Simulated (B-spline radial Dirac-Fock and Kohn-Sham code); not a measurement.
## Photoelectron lines of At⁵⁺ at 731 eV

System: astatine as At⁵⁺ in the configuration [Xe] 4f14 5d10 6s2.

Input of the calculation (task.json; shells as n, l, electrons):

```json
{"items": [{
  "Z": 85,
  "q": 5,
  "cfg": [[1, 0, 2], [2, 0, 2], [2, 1, 6], [3, 0, 2], [3, 1, 6], [3, 2, 10], [4, 0, 2], [4, 1, 6], [4, 2, 10], [4, 3, 14], [5, 0, 2], [5, 1, 6], [5, 2, 10], [6, 0, 2]],
  "A": 210,
  "rrms": 5.5391,
  "do": ["binding", "quiet", "photo"],
  "hv": [44.3, 46.1, 101.0, 122.0, 142.0, 191.0, 231.0, 252.0, 356.0, 731.0, 832.0, 2980.0, 3110.0, 4630.0, 6110.0, 6180.0, 10100.0, 58700.0, 91400.0, 95600.0, 114000.0, 121000.0, 123000.0]
}]}
```

Command: `python xray_run.py task.json out`

Level of theory: Dirac-Hartree-Slater photoionisation with all multipoles and Dirac-Fock thresholds; an atomic code on a B-spline grid. The asymmetry parameter β is from the dipole term alone. Kinetic energies are from the vacuum level.

The last column is dσ/dΩ = σ/(4π) · [1 − (β/2) P₂(cos θ)] at θ = 0° from the beam of unpolarised light.

```tsv
subshell	electrons	binding (eV)	kinetic (eV)	σ (kb)	β	dσ/dΩ (kb/sr)
4d3/2	4	596.9	134.1	228	-0.41	21.9
4d5/2	6	569.4	161.6	382	-0.07	31.6
4f5/2	6	271.3	459.7	1010	0.65	54.5
4f7/2	8	265.0	466.0	?	?	?
5s	2	263.7	467.3	23.2	1.68	0.295
5p1/2	2	211.5	519.5	17.4	0.93	0.739
5p3/2	4	181.7	549.3	61.7	1.00	2.44
5d3/2	4	104.5	626.5	52.3	0.64	2.83
5d5/2	6	100.5	630.5	80.5	0.92	3.45
6s	2	71.84	659.2	5.04	1.73	0.0549
```

Task: What are σ and β for 4f7/2?

Result: σ = 1320 kb, the largest of all subshells and 41 % of the total, and β = 0.68, which gives dσ/dΩ = 69.5 kb/sr.

Run: 6.2 s of CPU time on 1 thread of Intel(R) Xeon(R) Platinum 8375C CPU @ 2.90GHz (shared host), peak memory 0.43 GiB.
